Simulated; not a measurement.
Exchange energies: the exact (Fock) value of the Kohn-Sham orbitals and density-functional approximations, in hartree. Species: Hs2+ [Rn] 5f14 6d5 7s1; Rb [Kr] 5s1; Bi4+ [Xe] 4f14 5d10 6s1. All-electron calculation, non-relativistic Kohn-Sham, PBE, spin-polarised, spherical densities, point nucleus. Program: a radial shooting solver on a logarithmic mesh with Libxc functionals. Every spin shell is full or empty, so the densities are truly spherical. Functionals are evaluated on that one density, not self-consistently.

functional      Hs2+        Rb      Bi4+
exact       -561.004  -97.8067  -365.116
LDA          -542.34   -92.452   -351.34
PBE          -559.08   -97.401   -363.77
PBEsol       -552.02   -95.358   -358.55
revPBE       -559.45   -97.576   -364.08
RPBE         -559.60   -97.643   -364.20
PW91         -561.11   -97.825   -365.17
OPTX         -573.51   -98.685   -372.13
AM05         -543.18   -92.873   -352.06
G96          -563.61   -98.125   -366.73
APBE         -561.96   -98.214   -365.88
r2SCAN       -559.57   -97.781   -364.39
MS2          -557.10   -97.374   -362.60
Tao-Mo       -556.32   -97.143   -361.99
TASK         -551.95   -95.439   -358.57
MVS          -561.10   -97.850   -365.36

Time and hardware: 3 timed runs behind this took 0.32 to 0.63 s of wall time each, on one thread (processor not recorded).
